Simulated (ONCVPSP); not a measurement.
**Building the ONCV potential for Bi (PBE, scalar-relativistic).**

ONCVPSP 4.0.1 was run on this input:

```
# ATOM AND REFERENCE CONFIGURATION
# atsym  z   nc   nv     iexc    psfile
  Bi 83.00   13    2        4      upf
#
#   n    l    f
    1    0    2.00
    2    0    2.00
    2    1    6.00
    3    0    2.00
    3    1    6.00
    3    2   10.00
    4    0    2.00
    4    1    6.00
    4    2   10.00
    4    3   14.00
    5    0    2.00
    5    1    6.00
    5    2   10.00
    6    0    2.00
    6    1    3.00
#
# PSEUDOPOTENTIAL AND OPTIMIZATION
# lmax
    2
#
#   l,   rc,      ep,       ncon, nbas, qcut
    0    1.75    0.00    4    8    3.00
    1    2.70    0.00    4    8    3.60
    2    2.85    0.36    3    7    3.90
#
# LOCAL POTENTIAL
# lloc, lpopt,  rc(5),   dvloc0
    4    4    1.70    1.00
#
# VANDERBILT-KLEINMAN-BYLANDER PROJECTORs
# l, nproj, debl
    0    2    1.80
    1    1    0.70
    2    2    3.80
#
# MODEL CORE CHARGE
# icmod, fcfact, rcfact
    3    4.25    1.05
#
# LOG DERIVATIVE ANALYSIS
# epsh1, epsh2, depsh
   -2.00    5.00    0.02
#
# OUTPUT GRID
# rlmax, drl
    6.00    0.01
#
# TEST CONFIGURATIONS
# ncnf
    4
# nvcnf
#   n    l    f
    2
    6    0    2.00
    6    1    2.00
#
    2
    6    0    2.00
    6    1    1.00
#
    2
    6    0    2.00
    6    1    0.00
#
    2
    6    0    1.00
    6    1    0.00
#
```

Command:

```bash
oncvpsp.x < Bi.dat > Bi.out
```

Output (shortened: citation, most of the input echo, consistency checks and plot data are left out):

```
ONCVPSP  (Optimized Norm-Conservinng Vanderbilt PSeudopotential)
scalar-relativistic version 4.0.1

#   n    l    f        energy (Ha)
    1    0    2.00    -3.3327542E+03
    2    0    2.00    -5.9879428E+02
    2    1    6.00    -5.1208138E+02
    3    0    2.00    -1.4454215E+02
    3    1    6.00    -1.1977608E+02
    3    2   10.00    -9.4941820E+01
    4    0    2.00    -3.3177485E+01
    4    1    6.00    -2.5065335E+01
    4    2   10.00    -1.5804416E+01
    4    3   14.00    -5.6076719E+00
    5    0    2.00    -5.7986858E+00
    5    1    6.00    -3.5227282E+00
    5    2   10.00    -9.9525491E-01
    6    0    2.00    -5.3201880E-01
    6    1    3.00    -1.6798113E-01

Reference configufation results
  iterations    22
  all-electron total energy (Ha)   -2.15307709D+04

Begin loop to  construct optimized pseudo wave functions
and semi-local pseudopoentials for all angular momenta

   Wellstate for l =  0  n =  7
     eigenvalue =   1.2680
     asymptotic potential =   1.7680
     half-point radius =  2.9738

Calculating optimized projector #   1

 for l=   0

    Fraction of norm inside rc  0.295479
    Optimizing pswf for qcut=   2.99 a_B^-1,  ecut=   4.47 Ha
    Residual kinetic energy error=  1.44D-02 Ha

    Energy error per electron        Cutoff
         Ha          eV             Ha
         0.01000     0.27211        5.00
         0.00100     0.02721       19.02
         0.00010     0.00272       43.26
         0.00001     0.00027       51.70

Calculating optimized projector #   2

 for l=   0

    Fraction of norm inside rc  0.180460
    Optimizing pswf for qcut=   2.99 a_B^-1,  ecut=   4.47 Ha
    Residual kinetic energy error=  8.70D-02 Ha

    Energy error per electron        Cutoff
         Ha          eV             Ha
         0.01000     0.27211       13.75
         0.00100     0.02721       68.17
         0.00010     0.00272       80.32
         0.00001     0.00027      105.05

Calculating optimized projector #   1

 for l=   1

    Fraction of norm inside rc  0.441377
    Optimizing pswf for qcut=   3.60 a_B^-1,  ecut=   6.48 Ha
    Residual kinetic energy error=  1.01D-04 Ha

    Energy error per electron        Cutoff
         Ha          eV             Ha
         0.01000     0.27211        1.58
         0.00100     0.02721        4.77
         0.00010     0.00272        6.99
         0.00001     0.00027       24.58

   Wellstate for l =  2  n =  7
     eigenvalue =   0.3600
     asymptotic potential =   0.8600
     half-point radius =  9.5303

   Wellstate for l =  2  n =  9
     eigenvalue =   4.1600
     asymptotic potential =   4.6600
     half-point radius =  4.5752

Calculating optimized projector #   1

 for l=   2

    Fraction of norm inside rc  0.127761
    Optimizing pswf for qcut=   3.89 a_B^-1,  ecut=   7.58 Ha
    Residual kinetic energy error=  7.72D-06 Ha

    Energy error per electron        Cutoff
         Ha          eV             Ha
         0.01000     0.27211        1.11
         0.00100     0.02721        1.62
         0.00010     0.00272        2.54
         0.00001     0.00027        7.35

Calculating optimized projector #   2

 for l=   2

    Fraction of norm inside rc  0.201152
    Optimizing pswf for qcut=   3.89 a_B^-1,  ecut=   7.58 Ha
    Residual kinetic energy error=  1.51D-02 Ha

    Energy error per electron        Cutoff
         Ha          eV             Ha
         0.01000     0.27211        7.88
         0.00100     0.02721       13.87
         0.00010     0.00272       28.85
         0.00001     0.00027       41.62

Construct Vanderbilt / Kleinmman-Bylander projectors

B matrix Hermiticity error, ll=   0
   1   2    2.0595E-04

  Orthonormal projector coefficients  1.1306E+01  2.0691E+00

B matrix Hermiticity error, ll=   2
   1   2   -1.0053E-04

  Orthonormal projector coefficients  3.0651E+00  5.0291E-01

Model core correction analysis
  based on d2Exc/dn_idn_j

d2excae - all-electron derivatives

   -2.269409D-02   -1.676954D-02
   -1.676871D-02   -2.103657D-02

d2excps - pseudofunction derivatives with no core correction

   -3.831786D-02   -2.212470D-02
   -2.212793D-02   -2.302143D-02

rms 2nd derivative error    8.738432E-03

rmatch, rhocmatch    1.9625    0.5718

Teter function model core charge with specified parameters

d2excps - pseudofunction derivatives with core correction

   -3.165426D-02   -2.010370D-02
   -2.010454D-02   -2.267728D-02

rms 2nd derivative error    5.128859E-03

Pseudoatom total energy   -5.447743

Diagnostic tests using Vanderbilt-Kleinman-Bylander pseudopotentials
  1 or more projectors used as specified by nproj input data

   l    rcore       rmatch      e in        delta e   norm test  slope test

   0   1.7516421   1.8048257  -0.5320188  -0.0000018   1.0000524   1.0000032
   0   1.7516421   1.8048257   1.2679812   0.0000079   1.0003843   1.0003843

   1   2.7108030   2.7931089  -0.1679811  -0.0000005   1.0000000   1.0000073

   2   2.8607492   2.9476077   0.3600000  -0.0000536   1.0000426   1.0000426
   2   2.8607492   2.9476077   4.1600000   0.0001352   1.0001877   1.0001877

 Testing for bound ghosts
   n   l    E NL Schr. Eq   E Basis Diag.   E Cutoff

   1   0       -0.532021       -0.527775     84.79

   2   1       -0.167982       -0.166432     30.11

 Testing for highly-localized positive-energy ghosts
       l    <radius>/rc     E Basis Diag.   E Cutoff

       0        0.366813        2.563204     84.79  WARNING - GHOST(+)

       2        0.952525        5.217454     31.29  WARNING - GHOST(+)

Test configuration 0

   n   l     f        eae           eps        diff
   1   0  2.0000-3332.75421798
   2   0  2.0000 -598.79428078
   2   1  6.0000 -512.08138403
   3   0  2.0000 -144.54214705
   3   1  6.0000 -119.77607724
   3   2 10.0000  -94.94182022
   4   0  2.0000  -33.17748489
   4   1  6.0000  -25.06533529
   4   2 10.0000  -15.80441584
   4   3 14.0000   -5.60767186
   5   0  2.0000   -5.79868576
   5   1  6.0000   -3.52272823
   5   2 10.0000   -0.99525491
   6   0  2.0000   -0.53201880   -0.53202062   -1.82D-06
   6   1  3.0000   -0.16798113   -0.16798160   -4.70D-07

    Total energies and differences
      AE_ref= -2.15307709D+04  AE_tst= -2.15307709D+04  dif=  0.00D+00
      PS_ref= -5.44774278D+00  PS_tst= -5.44774278D+00  dif=  3.55D-15
      PSP excitation error= -3.55D-15

Test configuration 1

   n   l     f        eae           eps        diff
   1   0  2.0000-3333.05543613
   2   0  2.0000 -599.09456519
   2   1  6.0000 -512.38174460
   3   0  2.0000 -144.84215052
   3   1  6.0000 -120.07608831
   3   2 10.0000  -95.24180094
   4   0  2.0000  -33.47732570
   4   1  6.0000  -25.36515734
   4   2 10.0000  -16.10420016
   4   3 14.0000   -5.90741012
   5   0  2.0000   -6.09791913
   5   1  6.0000   -3.82194559
   5   2 10.0000   -1.29325378
   6   0  2.0000   -0.81253368   -0.81301164   -4.78D-04
   6   1  2.0000   -0.42038539   -0.41995190    4.33D-04

    Total energies and differences
      AE_ref= -2.15307709D+04  AE_tst= -2.15304800D+04  dif=  2.91D-01
      PS_ref= -5.44774278D+00  PS_tst= -5.15701207D+00  dif=  2.91D-01
      PSP excitation error=  7.18D-05

Test configuration 2

   n   l     f        eae           eps        diff
   1   0  2.0000-3333.40610918
   2   0  2.0000 -599.44336830
   2   1  6.0000 -512.73069052
   3   0  2.0000 -145.19035973
   3   1  6.0000 -120.42431021
   3   2 10.0000  -95.58997175
   4   0  2.0000  -33.82515042
   4   1  6.0000  -25.71293290
   4   2 10.0000  -16.45189017
   4   3 14.0000   -6.25499593
   5   0  2.0000   -6.44427639
   5   1  6.0000   -4.16807317
   5   2 10.0000   -1.63658387
   6   0  2.0000   -1.12842244   -1.13013981   -1.72D-03
   6   1  1.0000   -0.70538934   -0.70432297    1.07D-03

    Total energies and differences
      AE_ref= -2.15307709D+04  AE_tst= -2.15299197D+04  dif=  8.51D-01
      PS_ref= -5.44774278D+00  PS_tst= -4.59713309D+00  dif=  8.51D-01
      PSP excitation error=  5.23D-04

Test configuration 3

   n   l     f        eae           eps        diff
   1   0  2.0000-3333.79630808
   2   0  2.0000 -599.83066026
   2   1  6.0000 -513.11819751
   3   0  2.0000 -145.57669255
   3   1  6.0000 -120.81066066
   3   2 10.0000  -95.97625210
   4   0  2.0000  -34.21082918
   4   1  6.0000  -26.09852509
   4   2 10.0000  -16.83734096
   4   3 14.0000   -6.64027407
   5   0  2.0000   -6.82744064
   5   1  6.0000   -4.55066436
   5   2 10.0000   -2.01443891
   6   0  2.0000   -1.46991859   -1.47326656   -3.35D-03

    Total energies and differences
      AE_ref= -2.15307709D+04  AE_tst= -2.15290619D+04  dif=  1.71D+00
      PS_ref= -5.44774278D+00  PS_tst= -3.74040527D+00  dif=  1.71D+00
      PSP excitation error=  1.63D-03

Test configuration 4

   n   l     f        eae           eps        diff
   1   0  2.0000-3334.28629179
   2   0  2.0000 -600.31550756
   2   1  6.0000 -513.60317577
   3   0  2.0000 -146.06076393
   3   1  6.0000 -121.29472964
   3   2 10.0000  -96.46016044
   4   0  2.0000  -34.69406845
   4   1  6.0000  -26.58155109
   4   2 10.0000  -17.32005155
   4   3 14.0000   -7.12268780
   5   0  2.0000   -7.30587091
   5   1  6.0000   -5.02713593
   5   2 10.0000   -2.47903391
   6   0  1.0000   -1.87142467   -1.87146420   -3.95D-05

    Total energies and differences
      AE_ref= -2.15307709D+04  AE_tst= -2.15273932D+04  dif=  3.38D+00
      PS_ref= -5.44774278D+00  PS_tst= -2.06841823D+00  dif=  3.38D+00
      PSP excitation error= -1.72D-03
```

The run took about 4.2 s on one core of a shared server CPU.
